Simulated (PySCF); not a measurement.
Gas-phase reaction: B(OCH3)3 + 3 HCOOH → B(OH)3 + 3 CH3COOH

Computed with PySCF and rigid-rotor harmonic-oscillator thermochemistry at 1 bar. † marks an energy on the PBE0/def2-TZVP geometry and frequencies; other levels use their own. MP2 freezes the core. 6-31G* has spherical d functions here. All species are closed-shell singlets. MP2 isn't extrapolated to the basis-set limit; its ΔH°(298 K) is -250.4 kJ in def2-SVP and -264.6 kJ in def2-TZVPP. The harmonic model lacks anharmonicity and excited electronic states, which grow with temperature; levels with a mode under 35 cm⁻¹ are left out. Internal rotation in B(OCH3)3, HCOOH, B(OH)3, CH3COOH is treated as a harmonic vibration of one conformer, which makes the entropy rough.

```tsv
level	ΔE electronic, kJ	ΔH°(298 K), kJ	ΔS°(298 K), J/K	ΔG°(1400 K), kJ
HF/6-31G*	-196	-204	-8	-207
HF/def2-TZVP†	-234	-237	-9	-239
M06-2X/def2-TZVP†	-235	-238	-9	-239
MP2/def2-TZVPP†	-262	-265	-9	-266
PBE0/def2-SVP†	-245	-247	-9	-249
PBE0/def2-TZVP	-253	-256	-9	-258
r2SCAN/def2-TZVP†	-253	-256	-9	-257
```
ΔH° is lowest at MP2/def2-TZVPP† and highest at HF/6-31G*. No reference value is set beside these.
